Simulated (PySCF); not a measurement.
C2H12N2Si2, SMILES C[Si@@H](N[SiH3])CN. Atoms are numbered in the order given.

```xyz
18

C     -0.4810    -2.0652    -1.0529
Si     0.3551    -0.3851    -0.9213
C      1.8033    -0.4808     0.2924
N      2.3445     0.8579     0.5147
N     -0.7623     0.8500    -0.3512
Si    -1.7528     0.8295     1.0779
H     -0.8794    -2.3830    -0.0753
H     -1.3193    -2.0341    -1.7670
H      0.2295    -2.8369    -1.3926
H      0.8230     0.0777    -2.2597
H      2.5794    -1.1272    -0.1579
H      1.4623    -1.0146     1.2093
H      3.0527     0.8595     1.2484
H      1.6015     1.4867     0.8204
H     -0.8776     1.6467    -0.9729
H     -1.3054    -0.3306     1.9017
H     -3.2132     0.6712     0.7951
H     -1.5948     2.0838     1.8765
```

The structure is a stationary point at B3LYP-D3(BJ)/def2-SVP. The structure was generated by enumeration; whether it is a known compound was not checked. Other conformers were not sampled.

The numbers are results of PySCF with HF/def2-TZVP, not measurements.

ESP charges are fitted to the potential on shells at 1.4 to 2.0 van der Waals radii. Atomic charges (e):

```
atom  Löwdin    IAO  ESP fit  Mulliken  meta-Löwdin
----  ------  -----  -------  --------  -----------
C1     -0.43  -0.71    -0.85     -0.50        -0.58
Si2     0.27   1.23     0.71      0.62         1.05
C3     -0.43  -0.42     0.07     -0.19        -0.33
N4     -0.20  -0.59    -0.99     -0.57        -0.52
N5     -0.25  -1.03    -0.65     -0.75        -0.89
Si6     0.23   0.95     0.41      0.42         0.78
H7      0.12   0.13     0.20      0.12         0.10
H8      0.12   0.14     0.22      0.12         0.11
H9      0.12   0.13     0.19      0.12         0.11
H10    -0.05  -0.19    -0.15     -0.07        -0.16
H11     0.12   0.12     0.07      0.10         0.09
H12     0.11   0.09     0.01      0.09         0.07
H13     0.14   0.24     0.38      0.22         0.21
H14     0.15   0.24     0.35      0.23         0.21
H15     0.18   0.27     0.32      0.24         0.24
H16    -0.06  -0.19    -0.07     -0.06        -0.16
H17    -0.07  -0.20    -0.10     -0.07        -0.16
H18    -0.07  -0.20    -0.11     -0.07        -0.16
```

Task: Give the Mayer and Wiberg (Löwdin basis) orders of the bonds. (An estimate is asked for; the answer gives what the named calculation found.)

Result: 
| bond | Mayer | Wiberg |
|---|---|---|
| C1–Si2 | 0.98 | 1.16 |
| Si2–C3 | 0.96 | 1.07 |
| C3–N4 | 0.93 | 1.45 |
| Si2–N5 | 0.99 | 1.30 |
| N5–Si6 | 1.05 | 1.42 |
| C1–H7 | 0.96 | 0.91 |
| C1–H8 | 0.96 | 0.91 |
| C1–H9 | 0.96 | 0.91 |
| Si2–H10 | 0.99 | 0.90 |
| C3–H11 | 0.96 | 0.88 |
| C3–H12 | 0.97 | 0.88 |
| N4–H13 | 0.94 | 0.96 |
| N4–H14 | 0.94 | 0.95 |
| N5–H15 | 0.90 | 0.90 |
| Si6–H16 | 0.97 | 0.95 |
| Si6–H17 | 0.97 | 0.97 |
| Si6–H18 | 0.97 | 0.97 |
